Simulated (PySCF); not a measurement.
# Computed vibrations of [RaH3(NH3)]−

[RaH3(NH3)]− (singlet). PySCF 2.14.0, RKS PBE0, Ra CRENBL with ECP78, H def2-SVP, N def2-SVP; non-relativistic Hamiltonian with scalar-relativistic core potentials where named; density fitting; no spin-orbit coupling. Central differences of gradients.

```xyz
8

Ra    0.1208   -0.1208    0.1208
H     1.1280    2.0521    1.1280
H    -2.0521   -1.1280    1.1280
H     1.1280   -1.1280   -2.0521
N    -1.5779    1.5779   -1.5779
H    -2.1807    2.1807   -1.0194
H    -1.0194    2.1807   -2.1807
H    -2.1807    1.0194   -2.1807
```

Run from Python with OMP_NUM_THREADS=2. Where DIIS fails, smearing, a level shift and second-order steps follow.
It took 27 s on 2 threads of Intel(R) Xeon(R) 6975P-C (Granite Rapids), on a shared host.

Question: What are the harmonic wavenumbers and infrared intensities?

Answer: Modes are labelled in C3v; negative numbers are unstable modes, those under 60 cm⁻¹ near the noise; a finer grid moves soft modes by up to 10 cm⁻¹.
```csv
cm⁻¹,km/mol,symmetry
-28,–,e
-28,–,e
58,0.0,a2
167,568.2,a1
236,862.9,a1
322,184.9,e
322,184.9,e
402,109.3,e
402,109.3,e
809,1456.1,e
809,1456.1,e
900,0.0,a1
1064,163.6,a1
1628,20.9,e
1628,20.9,e
3507,1.7,a1
3649,13.1,e
3649,13.1,e
```

Question: Is this a minimum?

Answer: Probably not: 2 unstable, though so soft as to be near the noise; the lowest moves the atoms so:
```
Ra   0.00  0.00  0.00
H    0.39 -0.36  0.37
H   -0.01 -0.01 -0.04
H   -0.38  0.35 -0.35
N    0.00 -0.02 -0.02
H   -0.15  0.04 -0.24
H   -0.01 -0.10 -0.11
H    0.15 -0.25  0.05
```
